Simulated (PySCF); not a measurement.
A structure optimised at PBE-D3(BJ)/def2-SVP, used in a PySCF frequency run:

```
C
C 1 1.3628
O 1 1.3901 2 98.89
H 2 1.0929 1 137.04 3 180.00
C 1 1.4226 2 138.16 4 0.00
N 5 1.1743 3 152.71 1 180.00
C 3 1.4759 1 86.12 2 0.00
H 7 1.1101 3 110.25 1 118.87
H 7 1.1101 8 110.49 3 -122.12
```
Charge 0, spin multiplicity 1.

Q: Write its SMILES, formula and point group.

A: N#CC1=CCO1, C4H3NO, Cs

Q: What are its rotational constants (standard atomic weights)?

A: 13.678, 2.5018, 2.1450 GHz
